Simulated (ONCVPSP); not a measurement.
## Cm (Z = 96), ONCV: configuration errors across variants

| Quantity | Value |
| --- | --- |
| Element | curium |
| Generator | ONCVPSP 4.0.1 |
| Type | optimised norm-conserving Vanderbilt (ONCV) |
| Functional | LDA (Perdew-Zunger) |
| Relativity | scalar-relativistic |
| Frozen core | [Xe] 4f14 |
| Valence charge | 28 |
| Reference configuration | 5d10 5f7 6s2 6p6 6d2 7s1 |
| Partial waves | 6s+7s: rc 2.55 bohr, ncon 4, nbas 8, qcut 4.5 1/bohr, 2 projectors; 6p: rc 2.75 bohr, ncon 4, nbas 7, qcut 4.5 1/bohr, 2 projectors, debl 2.1 Ha; 5d+6d: rc 1.50 bohr, ncon 5, nbas 9, qcut 9.4 1/bohr, 2 projectors; 5f: rc 1.00 bohr, ncon 3, nbas 7, qcut 12 1/bohr, 1 projector |
| Local potential | polynomial inside 0.90 bohr (lpopt 5, dvloc0 0 Ha) |
| Core correction | Teter function, fcfact 2, rcfact 1.25 |

All-electron excitation energies from the reference (eV): (1) 5d10 5f7 6s2 6p6 6d1 7s2 -2.597; (2) 5d10 5f7 6s2 6p6 6d1 7s1 4.789; (3) 5d10 5f7 6s2 6p6 6d1 7s0 17.935; (4) 5d9 5f7 6s2 6p6 6d1 7s2 125.653.

A true bound ghost makes a file unfit for plane-wave use even where its test errors are small: the radial tests pick states by their node count and pass the ghost by.

Errors AE − PS in meV (a dash: test not solved or not reliable):

| change | (1) | (2) | (3) | (4) | bound ghosts | GHOST(+) flags above zero |
| --- | --- | --- | --- | --- | --- | --- |
| base | +1.8 | -1.1 | -7.3 | +100 | s, p | s |
| core correction Teter function, fcfact 2, rcfact 1.1 | +1.8 | -1.1 | -7.3 | +102 | s, p | s |
| core correction Teter function, fcfact 4.7, rcfact 1.25 | +1.8 | -1.1 | -7.4 | +96 | s, p | s |

Problem. Give the same row for: p: rc 2.56.

Solution. +1.7, -1.0, -7.3, +89; bound ghosts: s, p; GHOST(+) flags above zero: s.

Timing: 4 timed runs behind this took 20 to 21 s of wall time each, on one thread (processor not recorded).
